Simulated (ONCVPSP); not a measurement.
# cadmium (Cd): ONCV pseudisation with PW91, fully relativistic reference atom.

ONCVPSP 4.0.1 was run on this input:

```
# ATOM AND REFERENCE CONFIGURATION
# atsym  z   nc   nv     iexc    psfile
  Cd 48.00    9    1  -109134      upf
#
#   n    l    f
    1    0    2.00
    2    0    2.00
    2    1    6.00
    3    0    2.00
    3    1    6.00
    3    2   10.00
    4    0    2.00
    4    1    6.00
    4    2   10.00
    5    0    2.00
#
# PSEUDOPOTENTIAL AND OPTIMIZATION
# lmax
    2
#
#   l,   rc,      ep,       ncon, nbas, qcut
    0    1.80    0.00    4    7    3.10
    1    1.65    0.19    4    9    4.80
    2    1.90    0.20    4    8    5.30
#
# LOCAL POTENTIAL
# lloc, lpopt,  rc(5),   dvloc0
    4    5    1.65    6.00
#
# VANDERBILT-KLEINMAN-BYLANDER PROJECTORs
# l, nproj, debl
    0    2    2.60
    1    2    2.00
    2    3    1.60
#
# MODEL CORE CHARGE
# icmod, fcfact, rcfact
    3    2.25    1.50
#
# LOG DERIVATIVE ANALYSIS
# epsh1, epsh2, depsh
   -2.00    5.00    0.02
#
# OUTPUT GRID
# rlmax, drl
    6.00    0.01
#
# TEST CONFIGURATIONS
# ncnf
    4
# nvcnf
#   n    l    f
    1
    5    0    1.00
#
    1
    5    0    1.50
#
    2
    5    0    1.00
    5    1    1.00
#
    2
    5    0    0.00
    5    1    1.00
#
```

Command:

```bash
oncvpspr.x < Cd.dat > Cd.out
```

Resulting log (shortened: citation, most of the input echo, consistency checks and plot data are left out):

```
ONCVPSP  (Optimized Norm-Conservinng Vanderbilt PSeudopotential)
relativistic version 4.0.1

#   n    l    f        energy (Ha)
    1    0    2.00    -9.7433314D+02
    2    0    2.00    -1.4461550D+02
    2    1    6.00    -1.2756333D+02    -1.3463933D+02
    3    0    2.00    -2.6953623D+01
    3    1    6.00    -2.1691559D+01    -2.2955182D+01
    3    2   10.00    -1.4355856D+01    -1.4612633D+01
    4    0    2.00    -3.8920326D+00
    4    1    6.00    -2.3952971D+00    -2.6099165D+00
    4    2   10.00    -4.2298521D-01    -4.4862841D-01
    5    0    2.00    -2.1048833D-01

Reference configufation results
  iterations    27
  all-electron total energy (Ha)   -5.59689223D+03

Begin loop to  construct optimized pseudo wave functions
and semi-local pseudopoentials for all angular momenta

   Wellstate for l =  0  n =  7 kap= -1
     eigenvalue =   2.3895
     asymptotic potential =   2.8895
     half-point radius =  3.9150

Calculating optimized projector #   1

 for l=   0

    Fraction of norm inside rc  0.139036
    Optimizing pswf for qcut=   3.10 a_B^-1,  ecut=   4.80 Ha

optimize: ERROR ps0norm > uunorm, code will stop
```

The run stopped because the continuity conditions at rc already need more norm inside rc than the all-electron wave has, so norm conservation cannot be met.

The run took about 0.28 s on one core of a shared server CPU.
